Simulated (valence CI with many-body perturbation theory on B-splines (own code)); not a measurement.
**Rg46+ in brief**

Method: configuration interaction combined with many-body perturbation theory (CI+MBPT): five valence electrons over a frozen Dirac-Fock core [Kr] 4d10 4f14, radial functions for each j: 9 s, 9 p, 8 d, 6 f, 3 g, 1 h, with the one-electron correlation potential Σ1, the two-electron term Σ2, the three-electron term Σ3, Breit, model QED; selected CI, second order for the rest (own B-spline code, finite nucleus).

The last digits are not significant, and no measured levels were compared; by estimate large intervals hold to a few tenths of a per cent, small ones and those within an open d or f shell to about a per cent. The list stops below the first excitations out of the core. The start configuration was taken from a lighter ion of the sequence.

Levels are named by their leading jj configuration (3d3/2^4 stands for four electrons in 3d with j = 3/2), which in mixed levels can hold well under half, so a name can repeat and another be missing.

Rates and lifetimes use the calculated energies. Strong lines usually hold to 10 to 20 %, long lifetimes can be off by a factor of two.

What is the ground level?

(5s^2 5p1/2^2 5p3/2) J=3/2, composition 49 % 5s2.5p3 2P° + 27 % 5s2.5p3 2D° + 23 % 5s2.5p3 4S°, g = 1.338.

Among levels below 2945600 cm⁻¹, which E1 lines absorb most strongly from the ground level?

to (5s^2 5p1/2^2 5d5/2) J=5/2 at 5.768 nm, f = 0.591; to (5s 5p1/2^2 5p3/2^2) J=5/2 at 3.470 nm, f = 0.201; to (5s^2 5p1/2^2 5d3/2) J=3/2 at 7.449 nm, f = 0.0470.

Name the longest-lived excited levels whose lifetime is computed, and their main decay.

(5s^2 5p1/2 5p3/2^2) J=5/2 at 2024600 cm⁻¹ lives 12.8 ns, mostly by E2 to (5s^2 5p1/2^2 5p3/2) J=3/2.

Where does the other parity begin?

At (5s^2 5p1/2^2 5d3/2) J=3/2, 1342500 cm⁻¹.

How well does LS coupling describe the low levels?

Among the lowest 7 levels the leading LS term, summed over configurations, holds 64 % on average. For single configurations the figures are 64 % in LS and 99 % in jj coupling. Terms mix most in the J = 5/2 level at 1733800 cm⁻¹, where the leading one holds 36 %.

What is the ionisation energy?

1912.3 eV.

Time and hardware: the calculation behind this took 2 min of wall time on one thread of Arm Neoverse V1. The host was shared with other jobs.
